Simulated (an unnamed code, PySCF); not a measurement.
## Eu(CH3)3 in two programs

Eu(CH3)3 (singlet in the valence; each metal's 4f electrons, 6 of them, lie in its core potential, out of spins and levels), relaxed with PySCF 2.14.0, RKS TPSS, Eu lcecp-1-SVP with ECP52, C def2-SVP, H def2-SVP; non-relativistic Hamiltonian with scalar-relativistic core potentials where named; density fitting; no spin-orbit coupling:

```xyz
13

Eu    0.0000    0.0000   -0.8855
C     2.2341    0.0022    0.0415
H     3.0345    0.2970   -0.6753
H     2.3071    0.7129    0.8945
H     2.5191   -0.9969    0.4382
C    -1.1190    1.9336    0.0415
H    -1.7744    2.4795   -0.6753
H    -1.7709    1.6416    0.8945
H    -0.3962    2.6800    0.4382
C    -1.1151   -1.9359    0.0415
H    -1.2601   -2.7764   -0.6753
H    -0.5362   -2.3544    0.8945
H    -2.1229   -1.6831    0.4382
```

There the HOMO–LUMO gap is 2.90 eV. The 4f levels lie in the core potential and are missing.

The same geometry by the unnamed code (PBE, PAW with the 4f shell of lanthanides and the 5f shell of actinides in the valence, a periodic box with 9 Å of vacuum; gaps over both spins; site moments in spheres, but by Gaussian weights under spin-orbit coupling, so that the two can't be compared; unpaired electrons at the start: 6, along z under spin-orbit coupling; the open shells may stand above their lowest state):

| spin-orbit coupling | U on f (eV) | gap (eV) | spin moment on Eu1 (μB) | orbital moment of its f shell (μB) | largest force component (eV/Å) |
| --- | --- | --- | --- | --- | --- |
| without | 0 | 2.63 | 6.26 | – | 0.78 |

(1) What does the run without spin-orbit coupling and with U = 5 eV give?

Some levels of the plane-wave runs are partly filled under the smearing, so their gaps are between more and less than half filled ones.

Semilocal functionals tend to give orbital moments well under those of Hund's rules.

Without U the plane-wave gap ends on 4f levels, which the Gaussian run lacks; U moves filled and empty 4f levels apart, though the lowest empty ones can remain 4f.

The spin-orbit runs use fully relativistic datasets of their own, so changes of a few hundredths of an eV needn't come from the coupling.

No frequency check is given that shows the relaxed geometry to be a minimum. An lcecp potential fixes the number of 4f electrons, so in runs with it no electron can move into or out of that shell.

## Answers

(1) gap (eV): 0.11, spin moment on Eu1 (μB): 6.20, largest force component (eV/Å): 0.43. It took 34 s on 2 threads of Intel(R) Xeon(R) 6975P-C (Granite Rapids), on a shared host, peak memory 1.6 GiB.
